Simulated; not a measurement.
Consider the substitution at a C–N bond: `C=NC(O)O` + `BO` → `BOC(O)O` + `C=N`.

Gas-phase electronic energies from the program, PBE0-D4/def2-TZVP geometries. CCSD(T)/CBS is the MP2 limit (def2-TZVPP, def2-QZVPP) plus CCSD(T) − MP2 in def2-TZVPP, frozen cores. This one scheme is used for every species. Each species was taken in one conformer, which may not be the lowest.

| species | HF/CBS(def2) energy (Eh) |
| --- | --- |
| `C=NC(O)O` | -282.93027 |
| `BO` | -101.37890 |
| `BOC(O)O` | -290.23050 |
| `C=N` | -94.07691 |

Work out ΔE.

ΔE = (-290.23050) + (-94.07691) − (-282.93027) − (-101.37890) = 0.00176 Eh = +1.1 kcal/mol. CCSD(T)/CBS gives +4.0 kcal/mol.

Largest T1 diagnostic among the species: 0.014.

In def2-TZVPP, CCSD(T) changes the Hartree–Fock value by +2.4 kcal/mol (the triples alone add +0.4 kcal/mol) and MP2 changes it by +3.7 kcal/mol.

Wall-clock times of runs on species here: CCSD(T)/def2-QZVPP single point (2 runs), 21 to 37 s each. They ran on 2 threads (processor not recorded). Development build of the program.
